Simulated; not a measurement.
`C[NH][AlH][SiH3]`, charge 0, multiplicity 1.

(1) Give a relaxed structure at PBE0-D4/def2-TZVP (the Gaussian-basis code of the program). (Best estimate.)

Answers

(1) Computed: 
```xyz
12

C     1.264    0.106    1.445
N     1.463   -0.227    0.051
Al    0.285   -0.320   -1.267
Si   -2.070    0.167   -0.789
H     1.555   -0.714    2.113
H     1.831    0.995    1.744
H     0.208    0.316    1.631
H     2.432   -0.428   -0.151
H     0.859   -0.720   -2.692
H    -2.322    0.509    0.641
H    -2.942   -0.999   -1.120
H    -2.563    1.314   -1.606
```
Point group Cs.
This is one stationary point; other conformers may exist.

Wall-clock time of a run on this molecule: PBE0-D4/def2-TZVP vibrational analysis, 2.3 min. It ran on 4 threads of Intel Xeon Platinum 8375C. Shared host; development build.
